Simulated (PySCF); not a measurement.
C3H6O2Si.
Bonds: C1–C2 (double), C2–Si3, Si3–C4, C4–O5 (double), C4–O6. Hydrogens: H7, H8 on C1; H9 on C2; H10, H11 on Si3; H12 on O6.

Computed by this run: PySCF, PBE0-D3(BJ)/def2-SVP geometry optimisation, gas phase; density fitting, grid level 1; the optimiser is geomeTRIC in internal coordinates, started from a GFN2-xTB structure with every atom displaced at random (about 0.01 Å).

Step 4: E = -15160.7169 eV
```
atom  x, y, z in Å  |  force x, y, z in eV/Å
C1      2.4425   -0.0711   -0.6160    0.008  -0.009  -0.032
C2      1.1878   -0.4414   -0.3399   -0.005   0.014   0.020
Si3    -0.1517    0.6877    0.3004   -0.001  -0.004  -0.005
C4     -1.7634   -0.3740    0.2924    0.004   0.007  -0.015
O5     -1.7734   -1.5630    0.0975   -0.014  -0.002   0.007
O6     -2.8796    0.3257    0.5382    0.003  -0.013  -0.001
H7      2.7966    0.9588   -0.4898   -0.018   0.005   0.006
H8      3.1849   -0.7850   -0.9900    0.003  -0.005   0.005
H9      0.8936   -1.4888   -0.4901    0.008   0.000   0.009
H10    -0.3581    1.8991   -0.5475    0.008   0.006   0.003
H11     0.0804    1.1313    1.7085   -0.007  -0.002   0.006
H12    -3.6194   -0.3076    0.5277    0.011   0.003  -0.004
```

Step 5: E = -15160.7174 eV
```
atom  x, y, z in Å  |  force x, y, z in eV/Å
C1      2.4417   -0.0703   -0.6214   -0.021   0.013  -0.022
C2      1.1910   -0.4445   -0.3324   -0.005  -0.005   0.009
Si3    -0.1498    0.6845    0.3055    0.004  -0.008   0.002
C4     -1.7625   -0.3744    0.2916   -0.037   0.014  -0.016
O5     -1.7772   -1.5630    0.0969    0.013  -0.042   0.000
O6     -2.8778    0.3282    0.5326   -0.012   0.015   0.009
H7      2.7855    0.9639   -0.5041    0.012   0.007  -0.002
H8      3.1857   -0.7814   -0.9969    0.005  -0.003   0.009
H9      0.9011   -1.4941   -0.4744    0.002  -0.001   0.014
H10    -0.3524    1.8969   -0.5411    0.009   0.012  -0.003
H11     0.0757    1.1272    1.7150   -0.003  -0.005   0.008
H12    -3.6209   -0.3015    0.5200    0.033   0.004  -0.007
```

Step 6: E = -15160.7193 eV
```
atom  x, y, z in Å  |  force x, y, z in eV/Å
C1      2.4326   -0.0618   -0.6477   -0.063  -0.009   0.002
C2      1.2032   -0.4550   -0.2979    0.001  -0.003  -0.030
Si3    -0.1426    0.6713    0.3313   -0.001   0.006   0.015
C4     -1.7608   -0.3757    0.2858   -0.084   0.043  -0.009
O5     -1.7886   -1.5632    0.0904    0.051  -0.114  -0.014
O6     -2.8716    0.3393    0.5089   -0.043   0.053   0.019
H7      2.7498    0.9848   -0.5817    0.038   0.017  -0.009
H8      3.1790   -0.7703   -1.0225    0.025   0.007   0.002
H9      0.9336   -1.5148   -0.3982    0.002  -0.001   0.037
H10    -0.3252    1.8910   -0.5079    0.015   0.021  -0.014
H11     0.0543    1.1056    1.7479    0.010  -0.021   0.007
H12    -3.6235   -0.2797    0.4830    0.050   0.001  -0.007
```

Step 7: E = -15160.7280 eV
```
atom  x, y, z in Å  |  force x, y, z in eV/Å
C1      2.3623   -0.0449   -0.7720   -0.163  -0.034   0.123
C2      1.2651   -0.4751   -0.1377   -0.032  -0.054  -0.141
Si3    -0.1114    0.6269    0.4567    0.008   0.084   0.060
C4     -1.7421   -0.3733    0.2481   -0.199   0.105  -0.003
O5     -1.8066   -1.5532    0.0300    0.133  -0.280  -0.044
O6     -2.8380    0.3822    0.4002   -0.120   0.167   0.035
H7      2.5370    1.0205   -0.9492    0.102   0.042  -0.047
H8      3.1206   -0.7441   -1.1378    0.062   0.038  -0.039
H9      1.1124   -1.5567   -0.0264    0.024   0.003   0.101
H10    -0.1991    1.8913   -0.3268    0.031   0.031  -0.050
H11    -0.0456    0.9962    1.9047    0.060  -0.077   0.006
H12    -3.6145   -0.1983    0.3016    0.092  -0.022  -0.001
```

Task: Estimate the geometry and energy of step 8. (The exact step hangs on the optimiser's Hessian estimate; all steps are aligned on step 7, rigid shifts and turns removed.)

Result: E = -15160.7344 eV, largest force 0.269 eV/Å
```
atom  x, y, z in Å  |  force x, y, z in eV/Å
C1      2.3077   -0.0471   -0.8258   -0.127  -0.057   0.155
C2      1.2943   -0.4792   -0.0655   -0.052  -0.056  -0.145
Si3    -0.0954    0.6115    0.5125   -0.014   0.088   0.081
C4     -1.7292   -0.3653    0.2250   -0.171   0.105   0.009
O5     -1.7993   -1.5420   -0.0091    0.113  -0.240  -0.042
O6     -2.8202    0.4034    0.3485   -0.109   0.144   0.020
H7      2.3956    1.0063   -1.1083    0.096   0.036  -0.063
H8      3.0810   -0.7311   -1.1889    0.055   0.041  -0.051
H9      1.2184   -1.5521    0.1549    0.045   0.022   0.083
H10    -0.1338    1.8981   -0.2387    0.027   0.019  -0.053
H11    -0.0805    0.9363    1.9726    0.066  -0.079   0.004
H12    -3.5985   -0.1671    0.2142    0.069  -0.023   0.002
```

The energy changes by -0.0063 eV. The first-order estimate −F·Δx gives -0.0061 eV and the mean of the old and new forces, exact on a quadratic surface, -0.0056 eV. The step makes an angle of 88° with the force vector and moves no atom by more than 0.213 Å.

The cost below is that of the whole optimisation. The run took 57 s on Arm Neoverse V1, one thread, shared host with 32 logical CPUs at a one-minute load of 39, and the process peaked at 0.50 GiB of memory.
